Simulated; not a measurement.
`O[SiH2][SiH2]O[SiH3]` + `N=C=O` → `O=C=N[SiH2]O` + `[SiH3]O[SiH3]`  (cleavage of the Si–Si bond)

Computed with an electronic-structure code on PBE0-D4/def2-TZVP structures; ΔE is electronic, products minus reactants. CCSD(T)/CBS adds triple-zeta CCSD(T) − MP2 to the extrapolated MP2 energy (def2 sets, frozen cores). This one scheme is used for every species. DFT in def2-TZVPP. One conformer a species, not always the lowest.

| level | ΔE (eV) |
| --- | --- |
| B97M-V | -1.18 |
| PBE | -1.01 |
| BHLYP | -1.42 |
| SCS-MP2/def2-QZVPP | -1.40 |

(1) What does CCSD(T)/CBS give? (An estimate is asked.)

Largest T1 diagnostic among the species: 0.018.

## Answers

(1) Computed: -1.26 eV. The listed levels differ from it by 0.08, 0.25, -0.16, -0.14 eV.

From BLYP to BHLYP (50 % exact exchange), in def2-TZVPP and without D4, ΔE moves by −0.22 eV. The D4 term adds +0.08 eV with B3LYP and +0.05 eV with PBE0; it sums over pairs of atoms, weighted by their polarisabilities, and B3LYP, whose exchange is more repulsive, gets the larger term. Leaving LDA and LC-ωPBE aside and taking each functional with its dispersion term where it has one, the values, not all of them listed here, spread over 0.37 eV, from BHLYP-D4 to PBE-D4.

B3LYP here is the variant with VWN-RPA as its local correlation; programs differ in this.

CCSD(T)/CBS has its own doubt, a few kJ/mol and more with outer-core shells, so smaller differences from it don't rank the levels.

Wall times of runs on species here (4 to 13 atoms): PBE-D4/def2-TZVPP single point (4 runs), 1.1 to 3.8 s each; PBE0-D4/def2-TZVP vibrational analysis (4 runs), 16 s to 4 min each. They ran on 2 to 4 threads of various Arm Neoverse and Intel Xeon processors (where recorded). Some hosts were shared with other jobs. The program was a development build.
